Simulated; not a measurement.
Reactions of C8H14 (`C#CCCCCCC`).

Program: an electronic-structure code. Geometries: PBE0-D4/def2-TZVP. ΔE: electronic, gas phase. CCSD(T)/CBS is the MP2 limit (def2-TZVPP, def2-QZVPP) plus CCSD(T) − MP2 in def2-TZVPP, frozen cores. This one scheme is used for every species, atoms too. For atomizations the MP2-based limit and the directly extrapolated one differ by several kJ/mol either way, and by 10 to 25 for some Ge, Se and Sn compounds, so smaller differences from it don't rank the levels. Functionals use def2-TZVPP. No spin–orbit coupling; open shells (•) take unrestricted orbitals. Spin–orbit coupling would lower the free atoms: a little for C. One conformer a species, not always the lowest.

```
                                                        reaction  CCSD(T)/CBS(def2) (kcal/mol)
                             `C#CCCCCCC` + H₂ → `CCCC` + `C#CCC`                         -13.9
                             `C#CCCCCCC` + H₂ → `C#CCCCC` + `CC`                             ?
                           `C#CCCCCCC` + CH₄ → `C#CCCCCC` + `CC`                           2.0
                                      `C#CCCCCCC` → 8 C• + 14 H•                        2174.4
                       `C#CCCCCCC` + `CCO` → `C#COCC` + `CCCCCC`                             ?
           `C#CCCCCCC` + `C=CC(=O)O` → `C#CCOC(=O)C=C` + `CCCCC`                          12.9
                                     `C#CCCCCCC` → `CCC1=CCCCC1`                             ?
`C#CCCCCCC` + `[CH]1=[N][AlH]1` → `C[C]1=[N][AlH]1` + `C#CCCCCC`                          -8.1
             `C#CCCCCCC` + `N#CCC#N` → `CCCCCC(C#N)C#N` + `C#CC`                          -3.2
                       `C#CCCCCCC` + `OCF` → `C#CCOCF` + `CCCCC`                          11.7
```

**Question.** Fill in the missing values. (Estimate.)

**Answer.** Computed: `C#CCCCCCC` + H₂ → `C#CCCCC` + `CC`: -14.3 kcal/mol; `C#CCCCCCC` + `CCO` → `C#COCC` + `CCCCCC`: +16.2 kcal/mol; `C#CCCCCCC` → `CCC1=CCCCC1`: -35.3 kcal/mol.

Largest T1 diagnostic: 0.019, for `[CH]1=[N][AlH]1`.

Wall-clock times of runs on species here (2 to 22 atoms): PBE0-D4/def2-TZVPP single point (22 runs), 0.05 to 11 s each on 2 to 4 threads, plus one NVIDIA H100 GPU for 8 of the runs; PBE0-D4/def2-TZVP vibrational analysis (14 runs), 0.15 s to 3.1 min each on 2 to 4 threads, plus one NVIDIA H100 GPU for one of the runs. They ran on various AMD EPYC and Arm Neoverse processors (where recorded). Some hosts and some GPUs were shared with other jobs. The program was a development build.
